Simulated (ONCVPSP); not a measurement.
# Hardness and transferability of assorted potentials

Generated with ld1.x 7.5 (TM, RRKJ, ultrasoft, PAW), atompaw 4.2 or ONCVPSP 4.0.1. The cutoff is in Ry: for ld1.x and atompaw files where the sum of valence levels is converged to 10 mRy in a Bessel basis, for ONCV files where the hardest occupied wave has 1 mHa per electron of residual kinetic energy. The error is the largest all-electron minus pseudo excitation energy over each file’s own four to seven test configurations (ionisations up to +4, promotions, holes and added fractions of an electron), all of which were solved. The labels leave out finer settings (local radius, basis sizes, second energies), which also bear on the numbers. Spin-polarised tests are not counted. The rows are a selection from randomly drawn settings: files with unsolved tests, undetermined cutoffs or missed reference levels are left out.

A true bound ghost makes a file unfit for plane-wave use even where its test errors are small: the radial tests pick states by their node count and pass the ghost by.

| element | potential | cutoff (Ry) | largest error (meV) | bound ghosts |
| --- | --- | --- | --- | --- |
| Mg | ONCV, PBE, scalar-relativistic, rc 0.85/0.95/0.95 (spd), local smoothed, core correction yes, reference 2s2 2p6, qcut 16.5/16.5/10, projectors 2/2/2 | 196 | +64 | none |
| Cl | ONCV, PBEsol, scalar-relativistic, rc 0.80/0.65/0.75 (spd), local smoothed, core correction yes, reference 2s2 2p6 3s2 3p4, qcut 18.7/22.5/14.2, projectors 2/3/1 | 395 | +5.0 | none |
| Ni | ONCV, PBE, scalar-relativistic, rc 2.35/1.85/1.05 (spd), local smoothed, core correction yes, reference 3d9 4s1, qcut 3.4/4.6/15.5, projectors 2/2/1 | 174 | -101 | s, p |
| Ge | ONCV, PBE, scalar-relativistic, rc 1.70/2.35/1.35 (spd), local smoothed, core correction no, reference 3d10 4s1.5 4p2.5, qcut 3.2/3.4/9.9, projectors 2/2/1 | 95 | -11 | none |
| Sb | ONCV, PBE, scalar-relativistic, rc 1.65/2.05/1.30 (spd), local smoothed, core correction yes, reference 4d10 5s2 5p1.5, qcut 3.1/4.6/9.8, projectors 2/2/2 | 112 | -373 | s |
| At | ONCV, PBEsol, scalar-relativistic, rc 1.35/1.50/1.65 (spd), local smoothed, core correction yes, reference 5s2 5p6 5d10 6s2 6p5, qcut 8.3/11.6/8.7, projectors 2/3/2 | 78 | -29 | none |
| Es | ONCV, PBE, scalar-relativistic, rc 2.25/2.25/3.15/1.50 (spdf), local f, core correction yes, reference 5f10 6s2 6p6 6d1 7s2, qcut 4.6/5.6/5.2/10.3, projectors 2/1/3/0 | 95 | -121 | s, p |

Fill in the row for I: ONCV, PBE, scalar-relativistic, rc 1.80/1.80 (sp), local smoothed, core correction yes, reference 5s2 5p5, qcut 3/4.2, projectors 2/2.

cutoff 107 Ry, largest error -60 meV, bound ghosts: none.

Fill in the row for P: ONCV, PBEsol, scalar-relativistic, rc 1.55/1.30/1.30 (spd), local p, core correction yes, reference 3s2 3p2.5, qcut 4/5.5/7.4, projectors 2/0/2.

cutoff 37 Ry, largest error -5.2 meV, bound ghosts: none.

Fill in the row for Cm: ONCV, PBE, scalar-relativistic, rc 1.95/2.60/4.00/1.00 (spdf), local smoothed, core correction yes, reference 5f6 6s2 6p6 6d2 7s2, qcut 5.5/4.5/4.5/11.8, projectors 2/3/2/2.

cutoff 189 Ry, largest error -161 meV, bound ghosts: s, p, d.

Run times: 10 timed runs behind this took 3.1 to 10 s of wall time each (median 6.3 s), on one thread (processor not recorded).
